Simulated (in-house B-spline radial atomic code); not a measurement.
Whole-atom quantities along the 3-electron series, configuration [He] 2s1. Computed with a radial B-spline atomic code at the basis-set limit: non-relativistic Hartree-Fock, average of the configuration, point nuclei.

For ions that NIST doesn't list, the configuration is carried over from the isoelectronic series.

This level leaves out relativity, spin-orbit splitting included, which matters for heavy ions.

```tsv
ion	Z	E/Z² (Eh)	Σ<r²> (bohr²)	n(0)/Z³ (bohr⁻³)	Lamb diamagnetic shielding (ppm)	repulsion over attraction
Am92+	95	-1.1143	0.0054482	0.67043	3776	0.0047729
Cm93+	96	-1.1144	0.0053339	0.67049	3815.94	0.0047233
Bk94+	97	-1.1145	0.0052232	0.67055	3855.88	0.0046747
Cf95+	98	?	?	?	?	?
Es96+	99	-1.1147	0.0050119	0.67067	3935.76	0.0045805
Fm97+	100	-1.1148	0.004911	0.67072	3975.7	0.0045348
Md98+	101	-1.1149	0.0048132	0.67078	4015.63	0.0044901
No99+	102	-1.115	0.0047182	0.67083	4055.57	0.0044461
Lr100+	103	-1.1151	0.004626	0.67089	4095.51	0.0044031
Rf101+	104	-1.1152	0.0045365	0.67094	4135.45	0.0043608
Db102+	105	-1.1153	0.0044495	0.67099	4175.39	0.0043194
Sg103+	106	-1.1154	0.0043651	0.67104	4215.33	0.0042787
Bh104+	107	-1.1155	0.004283	0.67109	4255.27	0.0042388
Hs105+	108	-1.1156	0.0042032	0.67114	4295.2	0.0041997
Mt106+	109	?	?	?	?	?
Ds107+	110	-1.1157	0.0040502	0.67124	4375.08	0.0041235
Rg108+	111	-1.1158	0.0039768	0.67129	4415.02	0.0040864
Cn109+	112	?	?	?	?	?
Fl111+	114	-1.1161	0.0037682	0.67142	4534.84	0.0039791
Mc112+	115	-1.1161	0.0037023	0.67146	4574.77	0.0039446
Lv113+	116	-1.1162	0.0036381	0.67151	4614.71	0.0039107
Ts114+	117	-1.1163	0.0035756	0.67155	4654.65	0.0038773
Og115+	118	-1.1164	0.0035146	0.67159	4694.59	0.0038445
```

**Question.** Fill in the row of Cf95+.

**Answer.** E/Z² (Eh): -1.1146; Σ<r²> (bohr²): 0.0051159; n(0)/Z³ (bohr⁻³): 0.67061; Lamb diamagnetic shielding (ppm): 3895.82; repulsion over attraction: 0.0046272.

**Question.** Fill in the row of Mt106+.

**Answer.** E/Z² (Eh): -1.1156; Σ<r²> (bohr²): 0.0041256; n(0)/Z³ (bohr⁻³): 0.67119; Lamb diamagnetic shielding (ppm): 4335.14; repulsion over attraction: 0.0041612.

**Question.** Fill in the row of Cn109+.

**Answer.** E/Z² (Eh): -1.1159; Σ<r²> (bohr²): 0.0039054; n(0)/Z³ (bohr⁻³): 0.67133; Lamb diamagnetic shielding (ppm): 4454.96; repulsion over attraction: 0.00405.

**Question.** With what power of Z does the column «Σ<r²> (bohr²)» change over this range?

**Answer.** A fit of the logarithm of its size against log Z from Z = 95 to 118 has slope -2.02. Unscreened non-relativistic hydrogenic orbitals would give -2.

Run times: 23 timed runs behind this took 0.02 to 0.03 s of wall time each (median 0.03 s), on one thread (processor not recorded).
